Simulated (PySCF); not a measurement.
These 2 structures share the formula C8H6O2. Theory: PBE0-D3(BJ)/def2-SVP geometry optimisation, gas phase (PySCF). Energies are electronic, without zero-point or thermal terms, for one conformer each. No frequencies were run at this level. Point groups hold within 0.08 Å.

Problem. Rank from lowest to highest electronic energy at this level (kcal/mol).
A. `[cH:1]1[cH:2][o:3][c:4](-[c:5]2[cH:6][cH:7][cH:8][o:9]2)[cH:10]1` with O3–C4–C5–C6 0°
B. `[cH:1]1[cH:2][o:3][c:4](-[c:5]2[cH:6][cH:7][o:8][cH:9]2)[cH:10]1` with O3–C4–C5–C6 180°

Solution. A (0.0), B (1.5).

Neighbours under 2.5 kcal/mol apart (c1coc(-c2ccco2)c1 and c1coc(-c2ccoc2)c1) can change places with a better method, another conformer or zero-point energy.

```csv
SMILES,E (Eh),E rel (kcal/mol),dipole (D),point group,"A, B, C (MHz)"
c1coc(-c2ccco2)c1,-458.03014,0.0,0.00,C2h,"4654, 883.0, 742.1"
c1coc(-c2ccoc2)c1,-458.02778,1.5,0.88,Cs,"4694, 845.0, 716.1"
```

Problem. How do the relative energies change in single points at PBE0/pcSseg-1 (no added dispersion term) on the same geometries?

Solution. 
```json
{"SMILES": "c1coc(-c2ccco2)c1", "PBE0-D3(BJ)/def2-SVP (kcal/mol)": "0.0", "PBE0/pcSseg-1 (kcal/mol)": "0.0", "shift": "0.0"}
{"SMILES": "c1coc(-c2ccoc2)c1", "PBE0-D3(BJ)/def2-SVP (kcal/mol)": "1.5", "PBE0/pcSseg-1 (kcal/mol)": "1.5", "shift": "0.0"}
```

Each column counts from its own lowest isomer. The order is unchanged; the largest shift is 0.0 kcal/mol.

Wall time of the runs with 16 atoms in the input: PBE0/pcSseg-1 NMR shielding (2 runs), 23 to 44 s each; PBE0-D3(BJ)/def2-SVP geometry optimisation (2 runs), 74 to 86 s each. They ran on one thread of Arm Neoverse V2 (where recorded). The times give a sense of scale, and aren't a controlled comparison. Some hosts were shared with other jobs, which can slow a run.
